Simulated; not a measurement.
The numbers below are computed, except where a source is named.
Exchange energies: the exact (Fock) value of the Kohn-Sham orbitals and density-functional approximations, as 100 (|E| - |E exact|)/|E exact|, negative where the magnitude is too small. Species: Ac66+ [Ar] 3d5; P3+ [Ne] 3s2. Level of theory: non-relativistic Kohn-Sham, r2SCAN, spin-polarised, spherical densities, point nucleus; meta-GGA in the generalised Kohn-Sham scheme (a radial shooting solver on a logarithmic mesh with Libxc functionals). Every spin shell is full or empty, so the densities are truly spherical. Functionals are evaluated on that one density, not self-consistently.

\begin{tabular}{lrr}
functional & Ac66+ & P3+ \\ \hline
exact (hartree) & -235.020 & -21.6406 \\
LDA & -5.76 & -8.28 \\
PBEsol & -2.67 & -3.59 \\
RPBE & -0.27 & +0.11 \\
PW91 & -0.19 & -0.10 \\
PW86 & -0.24 & +0.61 \\
AM05 & -5.16 & -7.18 \\
TPSS & -0.31 & +0.27 \\
MS2 & -0.62 & +0.17 \\
Tao-Mo & -0.84 & -0.05 \\
\end{tabular}

Time and hardware: of two timed runs behind this, the shorter took 0.18 s of wall time and the longer 0.19 s, on one thread of Arm Neoverse N1. The hosts were shared, so the times are rough.
